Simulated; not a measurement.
Consider the cleavage of the Si–B bond: `CB(O)[SiH3]` + `N=C1C[SiH2]1` → `[SiH3]/N=C1\C[SiH2]1` + `CBO`.

Gas-phase electronic energies from the program, PBE0-D4/def2-TZVP geometries. CCSD(T)/CBS is the MP2 limit (def2-TZVPP, def2-QZVPP) plus CCSD(T) − MP2 in def2-TZVPP, frozen cores. Functionals use def2-TZVPP. One conformer a species, not always the lowest.

| level | ΔE (kcal/mol) |
| --- | --- |
| PBE0-D4 | -11.6 |
| SCS-MP2/def2-QZVPP | -16.3 |

**Question.** What does CCSD(T)/CBS give? (Estimate.)

**Answer.** The program gave: -13.9 kcal/mol. The listed levels differ from it by 2.3, -2.4 kcal/mol.

Largest T1 diagnostic among the species: 0.014.

From PBE to PBE0 (25 % exact exchange), in def2-TZVPP and without D4, ΔE moves by −1.1 kcal/mol. In def2-TZVPP, CCSD(T) changes the Hartree–Fock value by +3.7 kcal/mol (the triples alone add +0.2 kcal/mol) and MP2 changes it by +1.1 kcal/mol.

CCSD(T)/CBS has its own doubt, a few kJ/mol and more with outer-core shells, so smaller differences from it don't rank the levels.

Wall times of runs on species here: PBE0-D4/def2-TZVP vibrational analysis (3 runs), 39 s to 3.1 min each. They ran on 2 threads of Arm Neoverse V1 or Intel Xeon Platinum 8259CL (where recorded). Some shared hosts; development build.
